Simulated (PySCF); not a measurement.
Predicted microwave data (CAM-B3LYP/def2-SVPD in PySCF (dipole) on a GFN2-xTB geometry, gas phase) for one isomer of C4H5NOS:

```
Rotational constants : A = 5014, B = 1942, C = 1413 MHz
Dipole components    : |μa| = 2.41 D, |μb| = 1.98 D, |μc| = 0.06 D
Inertial defect      : -3.28 u·Å²
κ                    : -0.71
```

**Question.** Which structure is it? (One computed conformer of each.)
A. `[OH:1][CH2:2][c:3]1[cH:4][n:5][s:6][cH:7]1` with H–O1–C2–C3 60°, O1–C2–C3–C4 -130°
B. `[CH3:1][O:2][c:3]1[cH:4][n:5][cH:6][s:7]1` with C1–O2–C3–C4 176°
C. `[OH:1][CH2:2][c:3]1[cH:4][n:5][cH:6][s:7]1` with H–O1–C2–C3 -58°, O1–C2–C3–C4 93°

**Answer.** B. It is COc1cncs1, an asymmetric top. The candidates at the same level (rigid rotor, commonest isotopes):

```csv
SMILES,A (MHz),B (MHz),C (MHz),μa (D),μb (D),μc (D),Δ (u·Å²),point group,rotor
OCc1cnsc1,5905,1461,1230,1.07,0.11,0.08,-20.83,C1,near-prolate asymmetric top
COc1cncs1,5014,1942,1413,2.41,1.98,0.06,-3.28,near Cs,asymmetric top
OCc1cncs1,4604,1740,1377,0.15,0.11,0.54,-33.16,C1,asymmetric top
```

`OCc1cncs1` has B 10 % too low; `OCc1cnsc1` has B 25 % too low. No structure here is proved a minimum.

Timing: 3 timed runs behind this (TDDFT CAM-B3LYP/def2-SVPD; inputs of 12 atoms) took 32 to 58 s of wall time each, on one thread of Arm Neoverse N1 (where recorded). Some hosts were shared, so the times are rough.
